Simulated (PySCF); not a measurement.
**Mayer bond orders and bond lengths**

Cu(IH)F, C₃H₄CuFN₂ (singlet state).
Geometry (PBE0-D3(BJ)/def2-SVP, Å), atoms numbered from 1 in this order:
```xyz
11
C3H4CuFN2 angstrom
Cu     0.0267   -0.0409   -2.5475
C      0.0158   -0.0205   -0.6850
N     -0.8131    0.6549    0.1460
C     -0.5289    0.4383    1.4766
C      0.5271   -0.4162    1.4975
N      0.8309   -0.6720    0.1780
H     -1.5493    1.2545   -0.2026
H     -1.0889    0.8952    2.2871
H      1.0741   -0.8505    2.3289
H      1.5748   -1.2781   -0.1419
F      0.0289   -0.0503   -4.3062
```

Bond orders from the PBE0/pcSseg-1 (pcSseg-2 on Cu) density (PySCF). Geometry: PBE0-D3(BJ)/def2-SVP; no solvent, vibrations or thermal averaging.

Problem. Set the Mayer orders of the bonds beside their lengths.

Solution. 
```json
{"bond": "Cu1–C2", "length (Å)": "1.863", "Mayer order": "0.868"}
{"bond": "Cu1–F11", "length (Å)": "1.759", "Mayer order": "0.690"}
{"bond": "C2–N3", "length (Å)": "1.354", "Mayer order": "1.180"}
{"bond": "C2–N6", "length (Å)": "1.354", "Mayer order": "1.180"}
{"bond": "N3–C4", "length (Å)": "1.378", "Mayer order": "1.107"}
{"bond": "N3–H7", "length (Å)": "1.011", "Mayer order": "0.927"}
{"bond": "C4–C5", "length (Å)": "1.359", "Mayer order": "1.644"}
{"bond": "C4–H8", "length (Å)": "1.086", "Mayer order": "0.970"}
{"bond": "C5–N6", "length (Å)": "1.378", "Mayer order": "1.106"}
{"bond": "C5–H9", "length (Å)": "1.086", "Mayer order": "0.970"}
{"bond": "N6–H10", "length (Å)": "1.011", "Mayer order": "0.927"}
```

By pair of heavy elements: C–N: lowest C5–N6 and N3–C4 (1.106, 1.378 Å), highest C2–N3 and C2–N6 (1.180, 1.354 Å). Bonds named together lie within 0.004.

Problem. Sum the orders of all bonds at each heavy atom with more than one neighbour.

Solution. Cu1 1.558, C2 3.228, N3 3.214, C4 3.721, C5 3.720, N6 3.213. Orders between atoms that aren't bonded are not in these sums.

For a closed shell the Mayer order of atoms A and B is Σ (PS)μν (PS)νμ over the basis functions μ on A and ν on B, with P the density and S the overlap matrix.

These values come from a run that also computed NMR shieldings. On one thread, Intel Xeon at 2.50 GHz (x86_64), on a shared host, this took 86 s of wall time (grids of density and orbitals included) and 1.1 GiB of memory at its peak.
